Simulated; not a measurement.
Saddle point of CH₅BF₂O, closed shell (BHF₂ ([F][BH][F]) + CH₄O ([CH3][OH]) → CH₃BF₂O ([CH3][O][B]([F])[F]) + H₂; bonds formed: H2–H5; dative contacts that become bonds: B1–O6; bonds broken: B1–H2, H5–O6), PBE0-D4/def2-TZVP structure:

B1  (-0.709, 0.054, -0.989)
H2  (0.360, -0.160, -1.864)
F3  (-1.537, 0.941, -1.549)
F4  (-1.211, -1.141, -0.631)
H5  (0.727, 0.267, -0.984)
O6  (0.208, 0.687, 0.058)
C7  (0.487, -0.032, 1.257)
H8  (-0.389, -0.002, 1.905)
H9  (1.325, 0.461, 1.750)
H10  (0.738, -1.075, 1.048)
(Å)

Energies are electronic, without zero-point energy. Barriers and step energies count from the start structure reached by relaxing down the imaginary mode; all methods use the PBE0-D4 structures, on which another method's saddle can fall below an end. Program: an electronic-structure code. Basis: def2-TZVPP, with def2-QZVPP for the basis limit. Cores are frozen in the correlated methods. B3LYP uses VWN-RPA correlation. Extrapolation: Hartree–Fock as exp(−7.88 √X), correlation as X^−2.97.

```json
{"method": "SPW92", "barrier (eV)": "0.842", "step energy (eV)": "-0.492"}
{"method": "PBE-D4", "barrier (eV)": "1.010", "step energy (eV)": "-0.710"}
{"method": "BLYP-D4", "barrier (eV)": "1.155", "step energy (eV)": "-0.832"}
{"method": "r2SCAN-D4", "barrier (eV)": "1.116", "step energy (eV)": "-0.732"}
{"method": "B97M-V", "barrier (eV)": "1.190", "step energy (eV)": "-0.791"}
{"method": "PBE0-D4", "barrier (eV)": "1.163", "step energy (eV)": "-0.685"}
{"method": "B3LYP-D4", "barrier (eV)": "?", "step energy (eV)": "-0.791"}
{"method": "r2SCAN0-D4", "barrier (eV)": "1.229", "step energy (eV)": "-0.707"}
{"method": "BHLYP-D4", "barrier (eV)": "1.451", "step energy (eV)": "-0.759"}
{"method": "CAM-B3LYP-D4", "barrier (eV)": "?", "step energy (eV)": "-0.730"}
{"method": "wB97X-V", "barrier (eV)": "1.303", "step energy (eV)": "-0.687"}
{"method": "wB97M-V", "barrier (eV)": "1.290", "step energy (eV)": "-0.704"}
{"method": "B2PLYP", "barrier (eV)": "1.303", "step energy (eV)": "-0.763"}
{"method": "PBE-QIDH", "barrier (eV)": "?", "step energy (eV)": "-0.673"}
{"method": "RPA on PBE", "barrier (eV)": "1.339", "step energy (eV)": "-0.696"}
{"method": "HF", "barrier (eV)": "1.786", "step energy (eV)": "-0.910"}
{"method": "MP2", "barrier (eV)": "1.292", "step energy (eV)": "-0.714"}
{"method": "CCSD", "barrier (eV)": "1.425", "step energy (eV)": "-0.709"}
{"method": "CCSD(T)", "barrier (eV)": "1.348", "step energy (eV)": "-0.697"}
```

Q: Fill in the withheld barriers. (Judge from chemistry; the value comes from the calculation.)

A: The calculation gives: CAM-B3LYP-D4 1.300; B3LYP-D4 1.264; PBE-QIDH 1.278 eV. Each is the energy of the saddle less that of the start structure, by the same method.

For comparison, the barrier by CCSD(T) at an estimated basis limit (MP2 extrapolated from triple and quadruple zeta, plus CCSD(T) − MP2 in triple zeta) is 1.351 eV.

No T1 diagnostic of these runs exceeds 0.013.

The step is the kind of ligand exchange by which a precursor binds to a hydroxyl group, or is hydrolysed, in atomic layer deposition of oxides.

Labels in which every atom is bracketed show which atoms are joined, not bond orders.

For scale, one of the runs: CCSD(T)/def2-TZVPP, 225 basis functions, launched by `dft run in.yaml --threads 4 --pin off --events-out ev --progress --plain --max-ram 9574MiB`. The run took 2.5 min on 4 CPU threads of an Intel Xeon (shared host), with 4.1 GiB of host memory at its peak.
